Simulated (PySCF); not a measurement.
## Level dependence for Bromine Oxoborane (SMILES O=BBr)

Cartesian coordinates in Å; atom numbers follow the order of the lines, from 1:
```xyz
3

O    -1.4134    0.2977   -0.0347
B    -0.2232    0.1129   -0.0440
Br    1.5912   -0.1762   -0.0571
```

Two-component X2C with spin–orbit coupling, PySCF, PBE0-D3(BJ)/def2-SVP geometry. At PBE0/pcJ-1 (dyall-v2z on Br), spin–orbit X2C: σ(Br, atom 3), ppm = 3056; σ(B2), ppm = 93.6; Vzz(Br, atom 3), au = 6.079.

Question: How do these values move with PBE0/pcJ-2 (dyall-v3z on Br), spin–orbit X2C; B3LYP/pcJ-1 (dyall-v2z on Br), spin–orbit X2C; BHandHLYP/pcJ-1 (dyall-v2z on Br), spin–orbit X2C; KT2/pcJ-1 (dyall-v2z on Br), spin–orbit X2C; PBE/pcJ-1 (dyall-v2z on Br), spin–orbit X2C?

Answer: 
```json
{"level": "PBE0/pcJ-2 (dyall-v3z on Br), spin–orbit X2C", "σ(Br, atom 3), ppm": "3060", "σ(B2), ppm": "91.4", "Vzz(Br, atom 3), au": "5.890", "basis functions": "230"}
{"level": "B3LYP/pcJ-1 (dyall-v2z on Br), spin–orbit X2C", "σ(Br, atom 3), ppm": "3041", "σ(B2), ppm": "91.2", "Vzz(Br, atom 3), au": "6.144", "basis functions": "137"}
{"level": "BHandHLYP/pcJ-1 (dyall-v2z on Br), spin–orbit X2C", "σ(Br, atom 3), ppm": "3080", "σ(B2), ppm": "93.2", "Vzz(Br, atom 3), au": "6.251", "basis functions": "137"}
{"level": "KT2/pcJ-1 (dyall-v2z on Br), spin–orbit X2C", "σ(Br, atom 3), ppm": "3039", "σ(B2), ppm": "103.2", "Vzz(Br, atom 3), au": "5.896", "basis functions": "137"}
{"level": "PBE/pcJ-1 (dyall-v2z on Br), spin–orbit X2C", "σ(Br, atom 3), ppm": "3021", "σ(B2), ppm": "92.6", "Vzz(Br, atom 3), au": "5.957", "basis functions": "137"}
```

σ(Br, atom 3), ppm: from 3021 (PBE/pcJ-1 (dyall-v2z on Br), spin–orbit X2C) to 3080 (BHandHLYP/pcJ-1 (dyall-v2z on Br), spin–orbit X2C). σ(B2), ppm: from 91.2 (B3LYP/pcJ-1 (dyall-v2z on Br), spin–orbit X2C) to 103.2 (KT2/pcJ-1 (dyall-v2z on Br), spin–orbit X2C). Vzz(Br, atom 3), au: from 5.890 (PBE0/pcJ-2 (dyall-v3z on Br), spin–orbit X2C) to 6.251 (BHandHLYP/pcJ-1 (dyall-v2z on Br), spin–orbit X2C).

Wall times with 3 atoms in the input: KT2/pcJ-1 Br:dyall-v2z NMR shielding, 3.6 s; PBE/pcJ-1 Br:dyall-v2z NMR shielding, 4.2 s; B3LYP/pcJ-1 Br:dyall-v2z NMR shielding, 9.2 s; BHandHLYP/pcJ-1 Br:dyall-v2z NMR shielding, 9.9 s; PBE0/pcJ-1 Br:dyall-v2z NMR shielding, 41 s; PBE0/pcJ-2 Br:dyall-v3z NMR shielding, 44 s. They ran on one thread of various AMD EPYC and Arm Neoverse processors. The times give a sense of scale, and aren't a controlled comparison. The hosts were shared, so the times are rough.
